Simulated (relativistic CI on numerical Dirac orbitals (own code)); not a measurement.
Radial Dirac CI calculation of Cd VIII.

Command:

```sh
python run_levels.py task.json out
```

Input:

```
atom Cd  Z=48  charge=7  electrons=41
nucleus A=114  rms_radius_fm=4.6087
hamiltonian dirac-coulomb  breit=on  qed=on  c_scale=10
orbitals kli  potential=per-configuration
slater_scale 0.5
correlation none
mixing on
grid step=0.0125 r_max=25.2
scf mixing=0.4 start=green max_iterations=150 tolerance=0.0001 node_fill=0.05
configurations
  [Kr] 4d5
  [Kr] 4d4 5s
end
```

Output:

```
SCF 1: [Kr] 4d5
 iter      energy (Ha)   residual   last orbital (Ha)
    1     -5411.640536   3.33e+00     -9.07481
    2     -5445.215674   1.41e+00     -6.27915
    3     -5452.248967   1.40e-01     -4.73403
    4     -5452.299310   6.69e-02     -4.83626
    5     -5452.306303   1.28e-02     -4.77571
    6     -5452.306378   5.62e-04     -4.75949
    7     -5452.306380   4.81e-04     -4.75881
    8     -5452.306405   7.36e-06     -4.75933
SCF 2: [Kr] 4d4 5s
 iter      energy (Ha)   residual   last orbital (Ha)
    1     -5412.687547   3.28e+00     -4.77807
    2     -5444.027238   1.40e+00     -3.87460
    3     -5450.803203   1.30e-01     -3.31859
    4     -5450.842593   6.48e-02     -3.32743
    5     -5450.850643   1.37e-02     -3.28867
    6     -5450.850853   2.52e-04     -3.28162
    7     -5450.850855   3.19e-04     -3.28096
    8     -5450.850879   2.43e-05     -3.28097
orbital energies (Ha): 3p3/2 -26.5677  3d3/2 -19.6014  3d5/2 -19.5988  4s -8.1281  4p1/2 -6.8725  4p3/2 -6.8703  4d3/2 -4.7597  4d5/2 -4.7593
configuration averages (Ha): Dirac-Coulomb, Breit, QED
  4d5                          -5452.306405    0.037139    1.637376
  4d4 5s                       -5450.850879    0.037150    1.638307
levels: no., configuration, term, J, E (cm-1), weight
   1 4d5                    6S   5/2              0.0  1.00
   2 4d5                    4G   11/2         19150.4  1.00
   3 4d5                    4G   9/2          19150.7  1.00
   4 4d5                    4G   5/2          19150.7  1.00
   5 4d5                    4G   7/2          19150.7  1.00
   6 4d5                    4P   5/2          22438.4  1.00
   7 4d5                    4P   3/2          22439.2  1.00
   8 4d5                    4P   1/2          22440.2  1.00
   9 4d5                    4D   7/2          23517.9  1.00
  10 4d5                    4D   1/2          23518.9  1.00
  11 4d5                    4D   3/2          23519.8  1.00
  12 4d5                    4D   5/2          23520.1  1.00
  13 4d5                    2I   11/2         27521.2  1.00
  14 4d5                    2I   13/2         27521.3  1.00
lowest total energy -5450.778697 Ha
end: converged
```

Against the reference input this run has: Slater scale 0.5, SCF tolerance 0.0001, speed of light × 10. The reference run ends at -5573.345725 Ha with Breit and QED terms. With a changed speed of light or nuclear radius the levels are not those of the real ion, and the QED model is not rescaled.
